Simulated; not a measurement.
Neutral magnesium, configuration [Ne] 3s2 (the NIST ground configuration). Calculated with a radial shooting solver on a logarithmic mesh with Libxc functionals: Dirac Kohn-Sham, PBE, spin-unpolarised, spherical densities, finite nucleus; Fermi nuclear charge, rms radius 3.057 fm.

Normalised radial functions P(r) = r R(r) (large component), r in bohr:

r	2p1/2	2p3/2	3p1/2
0.004764	0.0013	0.0012	0.0002
0.006203	0.0022	0.0020	0.0003
0.008077	0.0035	0.0033	0.0006
0.01052	0.0058	0.0055	0.0009
0.0137	0.0096	0.0092	0.0015
0.01769	0.0155	0.0150	0.0024
0.02304	0.0253	0.0246	0.0039
0.03	0.0410	0.0400	0.0064
0.03906	0.0656	0.0644	0.0102
0.05086	0.1036	0.1020	0.0161
0.0657	0.1584	0.1564	0.0247
0.08555	0.2398	0.2373	0.0373
0.1114	0.3525	0.3494	0.0547
0.1451	0.4991	0.4955	0.0772
0.1889	0.6749	0.6710	0.1036
0.244	0.8572	0.8533	0.1300
0.3177	1.0271	1.0237	0.1520
0.4137	1.1354	1.1330	0.1599
0.5387	1.1401	1.1391	0.1437
0.6958	1.0297	1.0302	0.0983
0.906	0.8178	0.8195	0.0193
1.18	0.5597	0.5619	-0.0873
1.536	0.3204	0.3224	-0.2099
2	0.1476	0.1490	-0.3326
2.584	0.0542	0.0549	-0.4312
3.365	0.0137	0.0140	-0.4779
4.381	0.0022	0.0023	-0.4481
5.705	0.0002	0.0002	-0.3571
7.428	0.0000	0.0000	-0.2370
9.596	0.0000	0.0000	-0.1270
12.49	0.0000	0.0000	-0.0511
16.27	0.0000	0.0000	-0.0152

2p1/2: eigenvalue -46.801 eV, 0 radial nodes, <r> = 0.688 bohr, 90 % of the charge inside 1.18 bohr. 2p3/2: eigenvalue -46.512 eV, 0 radial nodes, <r> = 0.690 bohr, 90 % of the charge inside 1.18 bohr. 3p1/2 (empty): eigenvalue -1.334 eV, 1 radial node at r = 0.955 bohr, <r> = 4.59 bohr, 90 % of the charge inside 7.36 bohr.

The run behind this took 0.1 s (wall time) on one thread (processor not recorded).
